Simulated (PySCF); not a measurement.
## Substituent chemical shifts

Parent skeleton `[F:1][C:2]([F:3])([F:4])[GeH3:5]`; one hydrogen on atom 5 is replaced by X. Hydrogens on one atom are averaged.

[PySCF 2.14.0 with density-fitted response routines: coordinates at the PBE0-D3(BJ)/def2-SVP level; NMR shieldings at PBE0/pcSseg-1/GIAO; rapidly exchanging positions averaged; a single conformation; gas phase; non-relativistic Hamiltonian]

δ = σ(ref) − σ, references computed at the same level: ¹⁹F (σ = 177.25 ppm) vs CFCl3; TMS for ¹³C (σ = 184.41 ppm) and ¹H (σ = 31.27 ppm); ⁷³Ge (σ = 1330.28 ppm) against GeMe4.

Parent (X = H): F1/F3/F4 -61.5, C2 135.8, Ge5 -232.1, H(Ge5) 4.17 ppm. Effects are Δδ = δ(X) − δ(H), positive for deshielding.

Four derivatives gave (Δδ, ppm):
```
compound  F1/F3/F4    C2     Ge5  H(Ge5)
       1      -1.4  +2.4   +75.6   +0.05
       2      -2.5  +1.1   +95.8   +0.10
       3      +0.0  -0.4   +62.8   +0.20
       4      -7.6  -1.2  +170.8   +0.80
```

Their substituents are CH2NH2, CH=NH, OC2H5, allyl. Which is which?

Results:

1: X = CH2NH2 (N[CH2][GeH2][C](F)(F)F); 2: X = allyl (C=C[CH2][GeH2][C](F)(F)F); 3: X = CH=NH ([H]/N=[CH]\[GeH2][C](F)(F)F); 4: X = OC2H5 (CC[O][GeH2][C](F)(F)F).

Unscaled 19F shifts against computed CFCl3 carry errors that often reach 10 to 50 ppm.

Cost: 5 timed runs behind this (PBE0/pcSseg-1 NMR shielding; inputs of 8 to 15 atoms) took 15 to 55 s of wall time each (median 39 s), on one thread of Arm Neoverse N1 or Arm Neoverse V1 (where recorded). Some hosts were shared with other jobs, which can slow a run.
